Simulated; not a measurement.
Trial structure: MoO2Cl2, start shape: square planar, trans Cl/O, Cl/O.

```xyz
5

Mo     0.1131     0.1131     0.0000
O      2.0437     0.1131     0.0000
O      0.1131     2.0437     0.0000
Cl    -2.3831     0.1131     0.0000
Cl     0.1131    -2.3831     0.0000
```
Charge 0, spin multiplicity 1.

Question: Describe the outcome of relaxing it with PBE/def2-TZVP with def2 ECPs, restricted as run.

Answer: After 6 energy evaluations the energy has fallen by 50.9 kcal/mol and the intended bonds are there, in a shape that is four-coordinate with largest angles of 171° and 171°, trans Cl/O, Cl/O. The end point (C2v): saddle of order 2, 236i, 85i cm⁻¹. The lowest imaginary mode moves mainly O2, O3. The symmetry of the start probably held the run here.
Followed downhill from there, the structure relaxes by a further 84.3 kcal/mol and now the bonds are those of the previous point, in a shape that is tetrahedral (now against before: Cl–Mo 2.26 against 2.40 Å; sorted bond angles differing by up to 62°). The end point (C2v): minimum.

Final distances Mo1–O2 1.690 Å, Mo1–O3 1.690 Å, Mo1–Cl4 2.256 Å, Mo1–Cl5 2.256 Å; angles at Mo1 107, 109, 109, 109, 109, 112°.

Bonds are judged by distance (1.2 times the sum of covalent radii, 1.32 for bridging hydrogen, 1.5 where pieces are held stiffly; atoms across a flat four-ring of two O, N, S or halogen bridges, and doubly bridged s-block atoms, are not joined).
